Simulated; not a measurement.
The numbers below are computed, except where a source is named.
Q: The table gives one normalised radial function P(r) = r R(r) of Po3+ in [Hg] 6p1 (r in bohr). Code: a radial shooting solver on a logarithmic mesh with Libxc functionals. Model: scalar-relativistic Kohn-Sham, PBEsol, spin-polarised, spherical densities, point nucleus; open shells are filled with parallel spins first (spin-orbit coupling, left out, can overturn this in heavy ions).

r,P
0.001088,0.0451
0.001703,0.0603
0.002665,0.0775
0.004171,0.0931
0.006529,0.0991
0.0103,0.0805
0.01612,0.0211
0.02524,-0.0767
0.0395,-0.1506
0.06182,-0.0754
0.09676,0.1512
0.1514,0.1620
0.2389,-0.2251
0.374,-0.1498
0.5854,0.4240
0.9162,0.0798
1.434,-0.7600
2.245,-0.7075
3.513,-0.1998
5.543,-0.0127

Which n and l does it have? It may be an empty orbital.

A: n = 6, l = 0: the number of nodes gives n - l - 1 = 5, the rise at small r (about r^(l+1), flatter next to the nucleus through relativity) gives l, and the extent must fit the shell. The curve is that of 6s down; the table hardly tells the two spins apart. 6s down: eigenvalue -43.277 eV, 5 radial nodes at r = 0.0180, 0.0727, 0.187, 0.419, 0.953 bohr, <r> = 1.92 bohr, 90 % of the charge inside 2.74 bohr.

Cost: the run behind this needed 0.43 s (wall time) on one thread (processor not recorded).
